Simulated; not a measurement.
Reactions of BFH$_{7}$NSi$_{2}$, SMILES `BN([SiH3])[SiH2]F`.

Computed with an electronic-structure code on PBE0-D4/def2-TZVP structures; ΔE is electronic, products minus reactants. CCSD(T)/CBS adds triple-zeta CCSD(T) − MP2 to the extrapolated MP2 energy (def2 sets, frozen cores). This one scheme is used for every species, atoms too. DFT in def2-TZVPP. No spin–orbit coupling; open shells (•) take unrestricted orbitals. Spin–orbit coupling would lower the free atoms: a little for B, F, Si. Bonds to Ga are less sure, by a few kJ/mol each and by 10 to 20 or more in all where they break to atoms, as the def2 sets lack core-valence functions. Scalar relativity is left out up to krypton. One conformer a species, not always the lowest.

```csv
reaction,CCSD/CBS(def2) (kJ/mol),ωB97X-V (kJ/mol),CCSD(T)/CBS(def2) (kJ/mol)
`BN([SiH3])[SiH2]F` + `BC(=C)O` → `BC(=C)O[SiH2]F` + `BN[SiH3]`,-40,-40,-38
`BN([SiH3])[SiH2]F` + `CCSS` → `CCSS[SiH3]` + `BN[SiH2]F`,-17,-19,-19
`BN([SiH3])[SiH2]F` + `C[Si](C)(F)[GaH2]` → `B[Si](C)(C)F` + `F[SiH2][N]([SiH3])[GaH2]`,81,84,81
`BN([SiH3])[SiH2]F` + `CNB(F)F` → `FB(F)N[SiH3]` + `BN(C)[SiH2]F`,-4,-4,-4
`BN([SiH3])[SiH2]F` + `F[SiH3]` → `F[SiH2][SiH2]F` + `BN[SiH3]`,81,74,82
`BN([SiH3])[SiH2]F` + `OB(Cl)CF` → `FCB(Cl)O[SiH3]` + `BN[SiH2]F`,-62,-61,-60
`BN([SiH3])[SiH2]F` → `B[SiH](F)[SiH2]N`,235,227,235
`BN([SiH3])[SiH2]F` → `N[SiH]([SiH3])BF`,220,206,217
`BN([SiH3])[SiH2]F` → B• + F• + 7 H• + N• + 2 Si•,4157,4225,4201
`BN([SiH3])[SiH2]F` + `CC[SiH2]S` → `F[SiH2][SiH2]S` + `BN([SiH3])CC`,134,124,131
```

Largest T1 diagnostic: 0.014, for B•.

Wall-clock times of runs on species here (5 to 15 atoms): PBE0-D4/def2-TZVPP single point (22 runs), 0.55 to 15 s each on 2 to 4 threads, plus one NVIDIA H100 GPU for 2 of the runs; PBE0-D4/def2-TZVP vibrational analysis (13 runs), 7.5 s to 9.5 min each on 2 to 4 threads, plus one NVIDIA H100 GPU for one of the runs. They ran on various AMD EPYC, Arm Neoverse and Intel Xeon processors (where recorded). Some hosts and some GPUs were shared, so the times are rough. The program was a development build.
